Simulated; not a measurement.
Family: H-ended Ge [110] rods of face-fused adamantane cages. All species are isolated molecules in the gas phase. Each species was relaxed from one start; no search for lower structures was made at this level.

These are PBE-D3(BJ)/def2-SVP values and carry that method's errors.

```
species                 dipole moment (D)  vertical ionisation energy (Delta-SCF) (eV)  HOMO–LUMO gap (eV)  HOMO (eV)
----------------------  -----------------  -------------------------------------------  ------------------  ---------
Ge10H16 rod of 1 cage                0.00                                         8.28                5.12      -6.53
Ge14H20 rod of 2 cages               0.00                                         7.68                4.59      -6.09
Ge18H24 rod of 3 cages               0.06                                         7.38                4.11      -5.91
Ge26H32 rod of 5 cages               0.07                                         6.87                3.50      -5.60
```
